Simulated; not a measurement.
Species: Db3+. Configuration: [Rn] 5f14 6d2. Calculated with a radial shooting solver on a logarithmic mesh with Libxc functionals: scalar-relativistic Kohn-Sham, SCAN, spin-polarised, spherical densities, finite nucleus; open shells are filled with parallel spins first (spin-orbit coupling, left out, can overturn this in heavy ions); meta-GGA in the generalised Kohn-Sham scheme; Fermi nuclear charge, rms radius 5.96 fm (estimated from 0.836 A^(1/3) + 0.57 fm).

Radial electron density D(r) = 4 pi r^2 rho(r):

r (bohr)  D(r) (e/bohr)  spin D(r)
0.002634          113.3  -0.000233
0.003599          137.4  -0.000273
0.004877          154.7  -0.000308
0.006663          159.8  -0.000363
0.009103          150.8  -0.000502
0.01234           138.3  -0.000771
0.01685           142.8  -0.000882
0.02302           177.1   0.000825
0.0312            212.2    0.00832
0.04263           202.9     0.0268
0.05824           171.2     0.0505
0.07956           192.8     0.0492
0.1078            208.8    0.00434
0.1473            152.2   -0.00848
0.2013            151.0     0.0696
0.2727            149.2     0.0475
0.3726            76.87     0.0134
0.5091            61.33      0.186
0.6899            52.85     0.0111
0.9425            29.76     0.0312
1.288             15.72      0.835
1.759             6.244       1.30
2.384             1.659      0.852
3.257            0.2862      0.241
4.45            0.02667     0.0260
6.03          0.0008666   0.000865

D(r) has 5 maxima, at r = 0.00635, 0.0346, 0.0995, 0.236, 0.547 bohr, and minima at 0.0138, 0.0611, 0.171, 0.466 bohr, inside which lie 1.80, 10.60, 30.38, 63.10 electrons.

The run behind this took 0.27 s (wall time) on one thread (processor not recorded).
